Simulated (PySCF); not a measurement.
H₃S₂, charge +1, singlet, at a GFN2-xTB geometry; DF-MP2/def2-SVP run with PySCF.

A correct input:

Input for PySCF:
```python
from pyscf import gto, scf, mp

mol = gto.M(
    atom='''
S     0.89471452   -0.18887481    0.57551646
S    -0.81381738    0.17485042   -0.55549326
H     1.71622334   -0.21103748   -0.48209323
H    -1.36011437    1.18712254    0.17331225
H    -1.65046318   -0.75169482   -0.01159030
''',
    basis='def2-svp',
    charge=1,
    verbose=4,
)

mf = scf.RHF(mol)
mf = mf.density_fit(auxbasis='def2-universal-jkfit')
mf.kernel()

pt = mp.MP2(mf, frozen=10)
pt.kernel()
print('E(MP2) = %.10f' % pt.e_tot)
```

It converges to -796.51636 Eh.

Edit:
```diff
 pt.kernel()
-print('E(MP2) = %.10f' % pt.e_tot)
+print('E(MP2) = %.10f' % pt.e_corr)
```

Q: What happens when this is run?

A: pt.e_corr was printed as the total energy. The run ends without an error and prints the correlation energy, -0.26834 Eh, under the name of the total, which is -796.51636 Eh.

Edit:
```diff
-pt = mp.MP2(mf, frozen=10)
+pt = mp.MP2(mf)
 pt.kernel()
```

Q: Predict the outcome of the edited job.

A: frozen was left out, so core electrons are correlated in a valence basis. The run ends without an error, but with the wrong result: -796.53539 Eh against -796.51636 Eh for the correct input (-11.94 kcal/mol). Signs: MP2 correlation energy -0.2874 Eh in place of -0.2683 Eh.

Edit:
```diff
-pt = mp.MP2(mf, frozen=10)
+pt = mp.MP2(mf, frozen=[1, 2, 3, 4, 5, 6, 7, 8, 9, 10])
 pt.kernel()
```

Q: Predict the outcome of the edited job.

A: The frozen orbitals were listed from 1, but PySCF counts from 0. The run ends without an error, but with the wrong result: -796.47425 Eh against -796.51636 Eh for the correct input (26.42 kcal/mol). Signs: MP2 correlation energy -0.2262 Eh in place of -0.2683 Eh.

Edit:
```diff
-pt = mp.MP2(mf, frozen=10)
+pt = mp.MP2(mf)
 pt.kernel()
+pt.frozen = 10
 print('E(MP2) = %.10f' % pt.e_tot)
```

Q: What does the program do after this edit?

A: frozen was set behind kernel(). The run ends without an error, but with the wrong result: -796.53539 Eh against -796.51636 Eh for the correct input (-11.94 kcal/mol). Signs: MP2 correlation energy -0.2874 Eh in place of -0.2683 Eh.
